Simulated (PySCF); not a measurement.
# A failing input for Rn

```python
from pyscf import gto, scf

mol = gto.M(
    atom='Rn 0 0 0',
    basis='crenbl',
    ecp={'Rn': 'crenbl'},
    charge=0,
    spin=88,
    verbose=3,
)
mf = scf.RHF(mol)
mf.kernel()
mf.dip_moment()
print('orbital energies (hartree):', mf.mo_energy[..., max(0, mol.nelec[1]-3):mol.nelec[0]+3].round(4))
```

```bash
$ OMP_NUM_THREADS=1 python input.py
```

The log, shortened:

```
Traceback (most recent call last):
  File "input.py", line 3, in <module>
    mol = gto.M(
          ^^^^^^
  File "pyscf/gto/mole.py", line 119, in M
    mol.build(*args, **kwargs)
  File "pyscf/gto/mole.py", line 2604, in build
    self.nelec
  File "pyscf/gto/mole.py", line 2390, in nelec
    assert (nalpha >= 0 and nbeta >= 0)
            ^^^^^^^^^^^^^^^^^^^^^^^^^^
AssertionError
```

**Question.** Which setting is at fault, why, and what does a mended input give?

**Answer.** The spin (2S) (88): it asks for more unpaired electrons than the system has. With this edit
```diff
-     spin=88,
+     spin=0,
```
the run finishes: E(SCF) = -108.681777 Eh.
